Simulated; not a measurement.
The numbers below are computed, except where a source is named.
The osmium ion Os42+, 34 electrons, occupied as [Ar] 3d10 4s1.75 4p4 5s0.25 (fractional occupations, a model configuration).

Code: a radial shooting solver on a logarithmic mesh with Libxc functionals. Model: Dirac Kohn-Sham, XLYP, spin-unpolarised, spherical densities, finite nucleus; open shells are shared between the two j in proportion to 2j + 1; Fermi nuclear charge, rms radius 5.4126 fm.

Energy parts (hartree):
| part | energy |
|---|---|
| total | -16122.4817 |
| kinetic | 18440.6634 |
| electron-nucleus | -37673.6210 |
| Hartree | 3374.9694 |
| exchange-correlation | -264.4935 |

Orbitals (lengths in bohr, moments of r in powers of bohr; r(max) is where P^2 peaks; r(90%) holds 90 % of the orbital's charge):
| orbital | occ. | eigenvalue (hartree) | r(90%) | <r^4> | <r^2> | r(max) |
|---|---|---|---|---|---|---|
| 1s1/2 | 2 | -2784.139 | 0.0323 | 5.125e-07 | 0.0004336 | 0.01103 |
| 2s1/2 | 2 | -545.1741 | 0.116 | 0.00007539 | 0.006569 | 0.06357 |
| 2p1/2 | 2 | -525.4015 | 0.102 | 0.00004512 | 0.004671 | 0.04707 |
| 2p3/2 | 4 | -468.9953 | 0.113 | 0.00006720 | 0.005859 | 0.05411 |
| 3s1/2 | 2 | -180.2523 | 0.280 | 0.002599 | 0.04166 | 0.1778 |
| 3p1/2 | 2 | -171.5684 | 0.271 | 0.002260 | 0.03798 | 0.1661 |
| 3p3/2 | 4 | -158.8447 | 0.291 | 0.002986 | 0.04395 | 0.1800 |
| 3d3/2 | 4 | -144.5787 | 0.263 | 0.001952 | 0.03359 | 0.1403 |
| 3d5/2 | 6 | -141.7897 | 0.268 | 0.002122 | 0.03520 | 0.1441 |
| 4s1/2 | 1.75 | -84.68787 | 0.543 | 0.03818 | 0.1659 | 0.3789 |
| 4p1/2 | 1.33333 | -80.95064 | 0.543 | 0.03782 | 0.1638 | 0.3740 |
| 4p3/2 | 2.66667 | -76.82491 | 0.571 | 0.04632 | 0.1817 | 0.3961 |
| 5s1/2 | 0.25 | -49.11734 | 0.906 | 0.3047 | 0.4772 | 0.6743 |

The highest occupied level is 5s1/2 at -1336.6 eV. Summed over all electrons, <r^2> = 1.840 bohr^2, which gives a Langevin (diamagnetic) susceptibility term of -1.46 x 10^-6 cm^3/mol. The electron density at the nucleus is 1.678e+06 e/bohr^3. The density falls to 0.001 e/bohr^3 at r = 1.18 bohr.

The run behind this took 0.09 s (wall time) on one thread (processor not recorded).
